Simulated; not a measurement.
C7H6N, charge +1, singlet, geometry from GFN2-xTB; WB97X/6-31G.

This input is right and runs as meant.

Here is a job for the program.
Input:
```yaml
crystal:
  periodic: [false, false, false]
  atoms:
    - {symbol: N, position_ang: [3.02034350, -0.51441754, 0.17174311]}
    - {symbol: C, position_ang: [1.88254636, -0.32063071, 0.10704556]}
    - {symbol: C, position_ang: [0.53601575, -0.09129290, 0.03047899]}
    - {symbol: C, position_ang: [0.06218357, 1.19785483, -0.30225433]}
    - {symbol: C, position_ang: [-1.29615393, 1.41172199, -0.37506867]}
    - {symbol: C, position_ang: [-2.18724210, 0.37252574, -0.12437121]}
    - {symbol: C, position_ang: [-1.72236910, -0.89761451, 0.20342907]}
    - {symbol: C, position_ang: [-0.37028779, -1.14537927, 0.28473488]}
    - {symbol: H, position_ang: [4.00294435, -0.68177172, 0.22761587]}
    - {symbol: H, position_ang: [0.76320676, 1.99484094, -0.49427802]}
    - {symbol: H, position_ang: [-1.66768975, 2.39248681, -0.62835944]}
    - {symbol: H, position_ang: [-3.24955905, 0.55345697, -0.18477679]}
    - {symbol: H, position_ang: [-2.42224924, -1.69589837, 0.39579687]}
    - {symbol: H, position_ang: [0.00278583, -2.12530293, 0.53783397]}
basis:
  gaussian:
    orbitals: 6-31G
hamiltonian:
  xc: {name: wB97X}
total_charge: 1
```

It converges to -324.64331 Eh.

Edit:
```diff
 total_charge: 1
+magnetization: {spin_polarized: true, initial_magnetization: 1}
```

Task: What does the program do after this edit?

Result: initial_magnetization was given the multiplicity, not the unpaired electrons. The program stops before any SCF cycle: `Error: a molecule whose nuclei and cores have a total charge of 55 cannot have a net charge of 1 together with 1 unpaired electrons`.

Edit:
```diff
 crystal:
-  periodic: [false, false, false]
   atoms:
```

Task: Predict the outcome of the edited job.

Result: periodic was left out. The program stops before any SCF cycle: `Error: YAML parse error: error: line 2 column 3: crystal: missing field 'lattice' (a structure is typed as 'lattice' and 'atoms', a molecule's as 'atoms' in Å alone, or read from a run's directory, 'checkpoint')`.

Edit:
```diff
 crystal:
-  periodic: [false, false, false]
+  periodic: [true, true, true]
   atoms:
```

Task: Predict the outcome of the edited job.

Result: periodic was set true, and the molecule has no lattice. The program stops before any SCF cycle: `Error: YAML parse error: error: line 2 column 3: crystal: missing field 'lattice' (a structure is typed as 'lattice' and 'atoms', a molecule's as 'atoms' in Å alone, or read from a run's directory, 'checkpoint')`.

Edit:
Input:
```diff
 hamiltonian:
-  xc: {name: wB97X}
+  xc: {name: wB977X}
 total_charge: 1
```

Task: What does the program do after this edit?

Result: The functional is misspelt as wB977X. The program stops before any SCF cycle: `Error: YAML parse error: error: line 22 column 7: hamiltonian.xc: no functional is named "wB977X"; the names, which are not case-sensitive, are SVWN5, SPW92, PBE, PBE0, PBEsol, revPBE, revPBE0, RPBE, rPW86-PBE, HSE06, wPBEh, LC-wPBE, HISS, HF, BLYP, B3LYP, …` (the list goes on).

Edit:
```diff
   xc: {name: wB97X}
-total_charge: 1
+total_charge: 1.5
```

Task: What happens when this is run?

Result: The charge isn't a whole number. The program stops before any SCF cycle: `Error: invalid value for 'total_charge': a molecule in open space takes a whole number`.
